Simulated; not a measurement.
One change: `OC(F)[SiH2]S` becomes `OC(F)BCl`.

PBE0-D4/def2-TZVP geometries, multiplicity 1. Each molecule was computed in one conformer, which needn't be the lowest.

```tsv
property	`OC(F)[SiH2]S`
HOMO–LUMO gap (PBE/def2-TZVPP) / eV	5.62
LUMO energy (ωB97M-V/def2-TZVPP) / eV	1.54
HOMO energy (PBE0/def2-TZVPP) / eV	-7.91
HOMO–LUMO gap (B3LYP/def2-TZVPP) / eV	7.30
HOMO energy (PBE/def2-TZVPP) / eV	-6.60
HOMO energy (ωB97M-V/def2-TZVPP) / eV	-10.11
```

**Question.** What does the change do to each property? (Estimate.)

**Answer.** The program gave:
```csv
property,`OC(F)BCl`,shift
HOMO–LUMO gap (PBE/def2-TZVPP) / eV,4.28,-1.34
LUMO energy (ωB97M-V/def2-TZVPP) / eV,0.22,-1.32
HOMO energy (PBE0/def2-TZVPP) / eV,-8.63,-0.72
HOMO–LUMO gap (B3LYP/def2-TZVPP) / eV,6.36,-0.94
HOMO energy (PBE/def2-TZVPP) / eV,-7.13,-0.53
HOMO energy (ωB97M-V/def2-TZVPP) / eV,-10.94,-0.83
```

With PBE0 the HOMO falls by 0.72 eV and the LUMO falls by 1.73 eV, so the gap narrows by about 1.01 eV. PBE moves the HOMO by -0.53 eV and ωB97M-V by -0.83 eV.

B3LYP here is the variant with VWN-RPA as its local correlation; programs differ in this.

Positive LUMOs are unbound, so they and the gaps depend on the basis.

Wall times of runs on species here (8 to 10 atoms): PBE0-D4/def2-TZVPP single point (2 runs), 2.5 to 3.3 s each on 2 to 4 threads; PBE0-D4/def2-TZVP vibrational analysis, 2 min on 2 threads. The processor was Arm Neoverse V2. The hosts were shared, so the times are rough. The program was a development build.
